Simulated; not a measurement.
Am+, 94 electrons, occupied as [Hg] 5f7 6p5.75 7s1 6f0.25 (fractional occupations, a model configuration). All-electron calculation, scalar-relativistic Kohn-Sham, r2SCAN, spin-unpolarised, spherical densities, finite nucleus; meta-GGA in the generalised Kohn-Sham scheme; Fermi nuclear charge, rms radius 5.9048 fm. Program: a radial shooting solver on a logarithmic mesh with Libxc functionals.

Unscreened Slater integrals over Kohn-Sham orbitals (hartree). Empty in this configuration: 6d.

\begin{tabular}{lr}
integral & value \\ \hline
F0(6f,6f) & 0.076705 \\
F2(6f,6f) & 0.042884 \\
F4(6f,6f) & 0.028724 \\
F6(6f,6f) & 0.021292 \\
F0(6f,7s) & 0.095422 \\
G3(6f,7s) & 0.0045916 \\
F0(6f,5f) & 0.096465 \\
F2(6f,5f) & 0.0034964 \\
F4(6f,5f) & 0.00074688 \\
F6(6f,5f) & 0.00040136 \\
G0(6f,5f) & 0.00063412 \\
G2(6f,5f) & 0.00058288 \\
G4(6f,5f) & 0.00041872 \\
G6(6f,5f) & 0.00031622 \\
F0(6f,6p) & 0.096239 \\
F2(6f,6p) & 0.0048873 \\
G2(6f,6p) & 0.00021515 \\
G4(6f,6p) & 0.00019341 \\
F0(6f,6d) & 0.095749 \\
F2(6f,6d) & 0.012569 \\
F4(6f,6d) & 0.0040820 \\
G1(6f,6d) & 0.0038441 \\
G3(6f,6d) & 0.0023852 \\
G5(6f,6d) & 0.0016830 \\
F0(7s,7s) & 0.24528 \\
F0(7s,5f) & 0.30811 \\
G3(7s,5f) & 0.020919 \\
F0(7s,6p) & 0.29991 \\
G1(7s,6p) & 0.029731 \\
F0(7s,6d) & 0.26849 \\
G2(7s,6d) & 0.10679 \\
F0(5f,5f) & 0.69533 \\
F2(5f,5f) & 0.33722 \\
F4(5f,5f) & 0.21748 \\
F6(5f,5f) & 0.15872 \\
F0(5f,6p) & 0.57639 \\
F2(5f,6p) & 0.25942 \\
G2(5f,6p) & 0.18175 \\
G4(5f,6p) & 0.13175 \\
F0(5f,6d) & 0.38982 \\
F2(5f,6d) & 0.12403 \\
F4(5f,6d) & 0.065846 \\
G1(5f,6d) & 0.079170 \\
G3(5f,6d) & 0.056494 \\
G5(5f,6d) & 0.041751 \\
F0(6p,6p) & 0.52118 \\
F2(6p,6p) & 0.28450 \\
F0(6p,6d) & 0.37524 \\
F2(6p,6d) & 0.16662 \\
G1(6p,6d) & 0.17443 \\
G3(6p,6d) & 0.10847 \\
F0(6d,6d) & 0.31097 \\
F2(6d,6d) & 0.16017 \\
F4(6d,6d) & 0.10480 \\
\end{tabular}

Derived for the open shells (J is the average intra-shell exchange parameter used in DFT+U). 5f: F4/F2 = 0.645, F6/F2 = 0.471, J = (286 F2 + 195 F4 + 250 F6)/6435 = 0.02774 hartree. 6p: J = F2/5 = 0.05690 hartree. 6f: F4/F2 = 0.670, F6/F2 = 0.497, J = (286 F2 + 195 F4 + 250 F6)/6435 = 0.003604 hartree.

The run behind this needed 0.28 s on one thread of Arm Neoverse N1. The host was shared, so the time is rough.
